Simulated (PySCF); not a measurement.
Compound: (H2In-mu-CCH)2, C4H6In2.
Bonds: In1–C4, In1–C9, C4–C5, C4–In6, In6–C9, C9–C10. Hydrogens: H2, H3 on In1; H11 on C5; H7, H8 on In6; H12 on C10.

Method: PBE0-D3(BJ)/def2-SVP geometry optimisation, gas phase, def2 core potentials past Kr in PySCF 2.14.0; density fitting, grid level 1; the optimiser is geomeTRIC in internal coordinates, started from a GFN2-xTB structure with every atom displaced at random (about 0.03 Å).

Step 0: E = -14579.2150 eV
```
atom  x, y, z in Å  |  force x, y, z in eV/Å
In1     1.2290   -1.0317   -0.2481   -0.100   0.875  -0.756
H2      2.0438   -1.0402   -1.7025    0.202   0.080  -0.585
H3      1.3363   -1.8933    1.1113    0.099  -0.814   1.333
C4      1.1427    1.2346    0.4440   -7.698 -10.894  -1.211
C5      1.7825    2.1615    0.5296    7.091  10.041   1.196
In6    -1.1479    0.6359    0.8250    0.426  -0.011   0.374
H7     -2.1414    1.8451    0.3018   -0.415   0.699  -0.451
H8     -1.1122   -0.1413    2.3223    0.082  -0.214   0.407
C9     -1.0772   -1.0349   -0.6876   -1.054  -1.037  -1.368
C10    -1.8511   -1.6580   -1.4405    2.040   1.611   1.971
H11     2.4110    3.0087    0.6774    0.198   0.385  -0.065
H12    -2.5001   -2.1691   -2.0817   -0.869  -0.719  -0.843
```

Step 1: E = -14579.9920 eV
```
atom  x, y, z in Å  |  force x, y, z in eV/Å
In1     1.2311   -1.0394   -0.2650    0.222  -0.142   0.057
H2      2.0402   -1.0042   -1.7856   -0.099  -0.002   0.112
H3      1.3510   -1.9760    1.1960    0.019   0.147  -0.267
C4      1.1029    1.1812    0.4463   -0.788  -1.042  -0.186
C5      1.7947    2.1779    0.5438    0.607   0.769   0.206
In6    -1.1534    0.6456    0.8434   -0.244   0.314   0.335
H7     -2.1574    1.9318    0.2687    0.180  -0.146  -0.053
H8     -1.1102   -0.1465    2.3827    0.004   0.056  -0.122
C9     -1.0755   -1.0450   -0.6993    0.296   0.201   0.154
C10    -1.8308   -1.6582   -1.4421   -0.295  -0.269  -0.295
H11     2.4193    3.0460    0.6654    0.003   0.053  -0.043
H12    -2.4965   -2.1961   -2.1033    0.095   0.062   0.101
```

**Question.** Estimate the geometry and energy of step 2. (The exact step hangs on the optimiser's Hessian estimate; all steps are aligned on step 1, rigid shifts and turns removed.)

**Answer.** E = -14580.0252 eV, largest force 0.294 eV/Å
```
atom  x, y, z in Å  |  force x, y, z in eV/Å
In1     1.2382   -1.0405   -0.2741    0.089  -0.071  -0.023
H2      2.0266   -0.9934   -1.7916   -0.027   0.010  -0.021
H3      1.3744   -1.9771    1.1601    0.032   0.010  -0.048
C4      1.0861    1.1574    0.4541   -0.100  -0.105  -0.065
C5      1.7857    2.1601    0.5573    0.067   0.031   0.095
In6    -1.1609    0.6617    0.8546   -0.158   0.144   0.201
H7     -2.1316    1.9401    0.2518    0.063  -0.018  -0.106
H8     -1.1327   -0.1149    2.3887    0.002  -0.016  -0.006
C9     -1.0687   -1.0425   -0.6917    0.044   0.044  -0.013
C10    -1.8238   -1.6617   -1.4357   -0.018  -0.050  -0.011
H11     2.4070    3.0337    0.6691   -0.014   0.006  -0.027
H12    -2.4850   -2.2056   -2.0917    0.022   0.012   0.025
```

The energy changes by -0.0332 eV. The first-order estimate −F·Δx gives -0.0495 eV and the mean of the old and new forces, exact on a quadratic surface, -0.0332 eV. The step makes an angle of 73° with the force vector and moves no atom by more than 0.043 Å.

The cost below is that of the whole optimisation. On Arm Neoverse V1, one thread (shared host), this took 2.8 min wall and 0.51 GiB of memory at its peak.
